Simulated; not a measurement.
C₄H₅O₂ (SMILES CC(=O)C=[C]O), doublet, at a GFN2-xTB geometry. Base run: PBE/STO-3G.

Here is a job for the program.
Input:
```yaml
crystal:
  periodic: [false, false, false]
  atoms:
    - {symbol: C, position_ang: [1.36182315, 0.52551447, 0.45916404]}
    - {symbol: C, position_ang: [0.70063296, -0.10666471, -0.73272174]}
    - {symbol: O, position_ang: [1.27393566, -0.36182335, -1.76372116]}
    - {symbol: C, position_ang: [-0.74481166, -0.41494366, -0.57886742]}
    - {symbol: C, position_ang: [-1.50054092, -0.19828021, 0.47260859]}
    - {symbol: O, position_ang: [-1.29395766, 0.32130308, 1.67269156]}
    - {symbol: H, position_ang: [0.86364187, 1.46151697, 0.70098248]}
    - {symbol: H, position_ang: [2.41114571, 0.70874474, 0.24322265]}
    - {symbol: H, position_ang: [1.26937993, -0.13152612, 1.32085618]}
    - {symbol: H, position_ang: [-1.18166247, -0.86775905, -1.45663885]}
    - {symbol: H, position_ang: [-2.10495020, 0.31943035, 2.19871356]}
basis:
  gaussian:
    orbitals: STO-3G
hamiltonian:
  xc: pbe
magnetization: {spin_polarized: true, initial_magnetization: 1}
```

The base run was repeated with changes; each row names its change, and settings that it needs were set with it.

```csv
change,ΔE vs base (eV),<S^2>
base,0.00,0.754
charge = 0; multiplicity = 6,10.00,8.753
charge = 2; multiplicity = 2; reference = restricted open-shell,20.46,0.750
charge = 1; multiplicity = 3; reference = restricted open-shell,6.59,2.000
charge = 1; multiplicity = 1,5.72,0.000
charge = 1; multiplicity = 3,6.57,2.005
reference = restricted open-shell,0.01,0.750
charge = 2; multiplicity = 2,20.41,0.903
charge = -1; multiplicity = 1,4.13,0.000
charge = 0; multiplicity = 4,3.57,3.759
```

All states are at the same geometry, so the differences are vertical. Another spin state of an ion may lie lower. Anions depend strongly on diffuse functions, and one that lies above the neutral species isn't bound at this level. A row whose <S^2> is well above S(S+1) is a mixture of spin states.
